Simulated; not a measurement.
Reactions of CH6F2O2Si2, SMILES `O[SiH2]C[Si](O)(F)F`.

Program: an electronic-structure code. Geometries: PBE0-D4/def2-TZVP. ΔE: electronic, gas phase. CBS: MP2 limit from def2 TZ/QZ plus the TZ coupled-cluster correction, frozen cores. This one scheme is used for every species. Triplets are unrestricted, without spin–orbit coupling. One conformer a species, not always the lowest.

| reaction | CCSD/CBS(def2) (kJ/mol) | CCSD(T)/CBS(def2) (kJ/mol) |
| --- | --- | --- |
| `O[SiH2]C[Si](O)(F)F` + `O[SiH](O)O` → `O[SiH](O)O[Si](O)(F)F` + `C[SiH2]O` | -113 | -109 |
| `O[SiH2]C[Si](O)(F)F` → `[CH2]` (triplet) + `O[SiH2][Si](O)(F)F` | 520 | 531 |
| `O[SiH2]C[Si](O)(F)F` + H₂ → `O[SiH2]C[SiH](O)F` + H–F | 137 | 138 |
| `O[SiH2]C[Si](O)(F)F` + `CC(=N)O` → `CC(=N)O[SiH2]O` + `C[Si](O)(F)F` | -99 | -98 |
| `O[SiH2]C[Si](O)(F)F` + `S[SiH](Cl)Cl` → `O[SiH2]S[SiH](Cl)Cl` + `C[Si](O)(F)F` | -63 | -64 |
| `O[SiH2]C[Si](O)(F)F` + `O[SiH2]F` → `O[SiH2]O[SiH2]F` + `C[Si](O)(F)F` | -116 | -112 |

Largest T1 diagnostic: 0.013, for `CC(=N)O[SiH2]O`.

Wall-clock times of runs on species here: PBE0-D4/def2-TZVP vibrational analysis (10 runs), 0.15 s to 2.1 min each. They ran on 2 to 4 threads of various AMD EPYC and Arm Neoverse processors (where recorded). Some shared hosts; development build.
